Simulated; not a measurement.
Telling isomers of C2HFMgO apart by their spectra

These gas-phase data were calculated for one isomer of C2HFMgO at PBE0-D3(BJ)/def2-SVP (harmonic, unscaled wavenumbers; equilibrium rotational constants with average atomic masses):

```
rotational constants            : 1.34 GHz
all wavenumbers above 1500 cm⁻¹ : 3512, 2313
dipole moment                   : 1.10 D (PBE0/def2-TZVPD)
```

Candidates:

(1) `C#C[O][Mg][F]`, a singlet
(2) `O=C=[CH][Mg][F]`, a singlet

Problem. Assign the data to one candidate and say why.

Solution. Candidate (1). The band at 3512 cm⁻¹ lies where the ≡C–H stretch is expected; (2) has no mode between 3300 and 3560 cm⁻¹.

The same quantities for all candidates:

```tsv
	rotational constants (GHz)	wavenumbers above 1500 cm⁻¹	dipole (D)	E above the lowest, PBE0-D3(BJ)/def2-SVP (kcal/mol)
(1)	1.34	3512, 2313	1.10	15.1
(2)	20.34, 1.485, 1.384	3218, 2250	1.84	0.0
```

Harmonic stretches to hydrogen usually lie a few per cent above observed fundamentals. Programs: an electronic-structure code.

Time and hardware: 6 timed runs behind this (inputs of 6 atoms) took 13 to 79 s of wall time each (median 37 s), on 2 threads of Intel Xeon at 2.5 GHz (Skylake/Cascade Lake). The hosts were shared with other jobs. The program was a development build.
